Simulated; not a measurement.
Species: Bk19+. Configuration: [Xe] 4f14 5d10. Method: scalar-relativistic Kohn-Sham, r2SCAN, spin-unpolarised, spherical densities, finite nucleus; meta-GGA in the generalised Kohn-Sham scheme; Fermi nuclear charge, rms radius 5.82 fm (estimated from 0.836 A^(1/3) + 0.57 fm); computed with a radial shooting solver on a logarithmic mesh with Libxc functionals.

X-ray form factor f0, the Fourier transform of the density (f0(0) = 78):

sin(theta)/lambda (1/angstrom),f0 (electrons)
0.05,77.744
0.1,76.987
0.15,75.757
0.2,74.102
0.25,72.080
0.3,69.762
0.4,64.537
0.5,59.005
0.6,53.640
0.8,44.475
1,37.676
1.25,31.438
1.5,26.489
2,19.161

The run behind this took 0.25 s of wall time on one thread (processor not recorded).
